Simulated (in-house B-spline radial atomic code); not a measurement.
**Md²⁺: [Rn] 5f13**

Level of theory: Dirac-Kohn-Sham LC-wPBE, spherical fractional occupations, Fermi nucleus of rms radius 5.89206 fm; calculated with an all-electron radial atomic-structure program (B-spline basis).

Z_r = [3n² - l(l+1)]/(2<r>); Z_e = n√(-2ε); the last column is Slater's effective charge. Values are occupation-weighted means over j. An effective charge above Z reflects the relativistic contraction of the inner shells.

```tsv
shell	electrons	ε (eV)	<r> (bohr)	Z_r	Z_e	Slater
1s	2	-145790	0.01181	126.97	103.51	100.70
2s	2	-28260	0.04866	123.32	91.15	96.85
2p	6	-23279	0.04646	107.62	82.73	96.85
3s	2	-7351.8	0.1274	106.01	69.74	89.75
3p	6	-5972.2	0.1326	94.29	62.85	89.75
3d	10	-4675.8	0.1231	85.30	55.61	79.85
4s	2	-1983.2	0.2745	87.42	48.29	73.25
4p	6	-1526.3	0.2972	77.38	42.37	73.25
4d	10	-1048.5	0.3103	67.67	35.12	61.85
4f	14	-609.18	0.3001	59.99	26.77	50.45
5s	2	-471.31	0.5571	67.31	29.43	43.35
5p	6	-322.27	0.6277	58.15	24.33	43.35
5d	10	-161.31	0.7322	47.12	17.22	29.85
6s	2	-81.983	1.24	43.55	14.73	12.20
6p	6	-46.526	1.557	34.03	11.10	12.20
5f	13	-24.161	1.079	29.20	6.66	18.80
```

The least bound orbital is 5f7/2 at -23.23 eV, while the most diffuse is 6p3/2 (<r> = 1.65 bohr against 1.097 bohr): energy order and size order differ.

Spin-orbit splittings of the orbital energies (j = l + 1/2 above j = l - 1/2 when positive): 2p 6158 eV, 3p 1453 eV, 3d 277 eV, 4p 396.2 eV, 4d 69.93 eV, 4f 19.54 eV, 5p 103.2 eV, 5d 15.2 eV, 6p 16.04 eV, 5f 2.179 eV.

For the 1s electron the small component carries 15.9 % of the norm, the zero-frequency Breit interaction raises the level by 713.5 eV, self-energy by 519 eV, and vacuum polarisation lowers it by 150.2 eV.

Caution: exact exchange at fractional occupations of open shells leaves self-interaction of up to several eV.

Timing: the run behind this needed 16 s on one thread (processor not recorded).
